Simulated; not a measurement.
Species: H3BN, SMILES `[BH-]N` (charge -1, multiplicity 1).

### Question
Give a relaxed geometry from PBE-D3(BJ)/def2-SVPD run with an electronic-structure code.

### Answer
This is not unique; one that fits is the end point of this relaxation (other conformers can exist; outside a Z-matrix the atoms follow the SMILES, hydrogens last).
Bonded distances (Å): B1–N2 1.434, B1–H3 1.251, N2–H4 1.044, N2–H5 1.016. Bond angles (°): N2–B1–H3 106.1, B1–N2–H4 126.6, B1–N2–H5 122.2, H4–N2–H5 111.2.
